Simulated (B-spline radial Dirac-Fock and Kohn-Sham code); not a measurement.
Method: a relativistic independent-particle model: LDA orbitals of the hole state, radiative multipoles to third order, Auger rates from the Coulomb interaction with a continuum orbital, Dirac-Fock energies. Computed with a radial B-spline solver. Free neutral atoms.

**Question.** Order these holes by fluorescence yield, smallest first.
A. Rf M4 (3d3/2)
B. Ho M4 (3d3/2)
C. Ru K (1s)
D. Bi L3 (2p3/2)
E. Np L2 (2p1/2)

**Answer.** B (0.00715), A (0.0764), D (0.350), E (0.510), C (0.794).

**Question.** Order these holes by natural width, smallest first.
A. Xe L2 (2p1/2)
B. Mg L2 (2p1/2)
C. Ta L2 (2p1/2)
D. S K (1s)
E. Pd M4 (3d3/2)

**Answer.** B (0.000166 eV), E (0.331 eV), D (0.543 eV), A (3.08 eV), C (4.75 eV).

**Question.** Order these holes by natural width, smallest first.
A. Ag K (1s)
B. Ba L3 (2p3/2)
C. Nd M4 (3d3/2)
D. Gd M4 (3d3/2)
E. Ni L3 (2p3/2)

**Answer.** E (0.549 eV), C (0.830 eV), D (1.02 eV), B (3.02 eV), A (6.60 eV).

**Question.** Order these holes by fluorescence yield, smallest first.
A. Ce M5 (3d5/2)
B. Yb M4 (3d3/2)
C. La K (1s)
D. Ga L3 (2p3/2)
E. Th M5 (3d5/2)

**Answer.** A (0.00109), B (0.00889), D (0.0122), E (0.0410), C (0.907).
